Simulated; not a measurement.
Reactions of C₃H₇Al, SMILES `C=[C](C)[AlH2]`.

Isolated molecules relaxed with PBE0-D4/def2-TZVP; ΔE leaves out vibrations. CCSD(T)/CBS is the MP2 limit (def2-TZVPP, def2-QZVPP) plus CCSD(T) − MP2 in def2-TZVPP, frozen cores. This one scheme is used for every species. DFT in def2-TZVPP. Triplets are unrestricted, without spin–orbit coupling. Scalar relativity is left out up to krypton. Each species was taken in one conformer, which may not be the lowest.

```
                                                                     reaction  r2SCAN-D4 (kcal/mol)  ωB97M-V (kcal/mol)  CCSD(T)/CBS(def2) (kcal/mol)
                           `C=[C](C)[AlH2]` + `NCS` → `NC[S][AlH2]` + propene                 -28.7               -27.2                         -27.9
                                      `C=[C](C)[AlH2]` → `C1[CH2][AlH][CH2]1`                  -4.3                -4.0                          -2.4
                        `C=[C](C)[AlH2]` → `C=[CH][AlH2]` + `[CH2]` (triplet)                 100.4               105.9                         105.2
                          `C=[C](C)[AlH2]` + `NCS` → `[AlH2][NH]CS` + propene                 -26.2               -25.2                         -25.5
`C=[C](C)[AlH2]` + `[CH3][AlH][SiH2]C` → `[CH3][AlH][SiH2][AlH2]` + isobutene                  -1.5                 1.6                          -0.1
                       `C=[C](C)[AlH2]` + `B1CN1` → `CN1BC1` + `C=[CH][AlH2]`                   4.4                 4.6                           4.3
  `C=[C](C)[AlH2]` + `[CH3][Zn][CH2]O` → `C=[C](C)[AlH][CH3]` + `O[CH2][ZnH]`                  -4.3                -4.3                          -3.0
                 `C=[C](C)[AlH2]` + `N=C(N)O` → `N/C(O)=[N]\[AlH2]` + propene                 -27.5               -26.3                         -26.1
                              `C=[C](C)[AlH2]` + NH₃ → `C=[C](N)[AlH2]` + CH₄                  -2.2                -0.4                           1.2
             `C=[C](C)[AlH2]` + `C=C[SiH2]S` → `C=C[SiH2][S][AlH2]` + propene                 -30.8               -29.8                         -30.5
```

Largest T1 diagnostic: 0.014, for `O[CH2][ZnH]`.

Wall times of runs on species here (3 to 14 atoms): PBE0-D4/def2-TZVPP single point (23 runs), 0.25 to 4.7 s each on 2 to 4 threads; CCSD(T)/def2-QZVPP single point (5 runs), 4.8 s to 8.6 min each on 2 threads, plus one NVIDIA H100 GPU for one of the runs; PBE0-D4/def2-TZVP relaxation (23 runs), 0.85 to 72 s each on 2 to 4 threads; PBE0-D4/def2-TZVP vibrational analysis (18 runs), 1.7 s to 3.6 min each on 2 to 4 threads. They ran on various AMD EPYC, Arm Neoverse and Intel Xeon processors (where recorded). Some hosts and some GPUs were shared, so the times are rough. The program was a development build.
